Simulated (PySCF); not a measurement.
C2H4OS, SMILES `CSC=O` (C–S–C–O torsion 0°), neutral singlet in the gas phase. 

Z-matrix (Å, degrees):
```
S
C 1 1.7545
O 2 1.1988 1 126.75
H 2 1.1048 3 123.16 1 179.98
C 1 1.7957 2 100.71 4 180.00
H 5 1.0887 1 109.51 2 120.59
H 5 1.0887 6 110.03 1 -120.53
H 5 1.0913 6 110.18 7 -121.61
```
Charge 0, spin multiplicity 1.

All levels are single points at this geometry (PBE0-D3(BJ)/def2-TZVP); Pople sets use spherical d functions. Orbital energies aren't observables, and empty levels follow the basis.

PBE/6-31G* in PySCF gives gap (eV) = 4.65.

Task: Estimate the gap (eV) from each of these levels: TPSSh-D3(BJ)/def2-TZVP in PySCF; B3LYP/6-31G* in PySCF; B3LYP/LANL2DZ in PySCF; BP86/6-31G* in PySCF; M06-2X/6-31G* in PySCF.

Result: 
| level | gap (eV) |
|---|---|
| TPSSh-D3(BJ)/def2-TZVP in PySCF | 5.67 |
| B3LYP/6-31G* in PySCF | 6.55 |
| B3LYP/LANL2DZ in PySCF | 6.34 |
| BP86/6-31G* in PySCF | 4.68 |
| M06-2X/6-31G* in PySCF | 9.20 |
